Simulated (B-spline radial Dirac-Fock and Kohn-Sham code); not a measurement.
# X-ray scattering factor of Pu⁷⁵⁺

System: the Pu⁷⁵⁺ ion, [Ar] 3d1.

Calculated with an atomic code on a B-spline grid, using Dirac-Fock orbitals of the configuration average with a finite nucleus. f₀ is the Fourier transform of the spherical electron density, S the Waller-Hartree incoherent function, and s = sin θ/λ.

| s (Å⁻¹) | f₀ | S |
| --- | --- | --- |
| 0 | 19.000 | 0.000 |
| 0.05 | 18.996 | 0.004 |
| 0.1 | 18.984 | 0.017 |
| 0.15 | 18.964 | 0.039 |
| 0.2 | 18.936 | 0.069 |
| 0.25 | 18.900 | 0.107 |
| 0.3 | 18.857 | 0.154 |
| 0.35 | 18.806 | 0.209 |
| 0.4 | 18.747 | 0.272 |
| 0.45 | 18.680 | 0.343 |
| 0.5 | 18.607 | 0.421 |
| 0.6 | 18.438 | 0.599 |
| 0.7 | 18.241 | 0.805 |
| 0.8 | 18.018 | 1.035 |
| 0.9 | 17.771 | 1.288 |
| 1 | 17.501 | 1.561 |
| 1.1 | 17.210 | 1.850 |
| 1.2 | 16.900 | 2.154 |
| 1.4 | 16.233 | 2.795 |
| 1.6 | 15.516 | 3.462 |
| 1.8 | 14.767 | 4.139 |
| 2 | 14.003 | 4.811 |
| 2.5 | 12.121 | 6.405 |
| 3 | 10.422 | 7.819 |
| 3.5 | 9.008 | 9.032 |
| 4 | 7.900 | 10.060 |
| 5 | 6.438 | 11.656 |
| 6 | 5.563 | 12.832 |

f₀ starts at the number of electrons, 19, and has fallen to half at s ≈ 3.33 Å⁻¹. The sum of ⟨r²⟩ over the electrons is 0.2170 bohr².
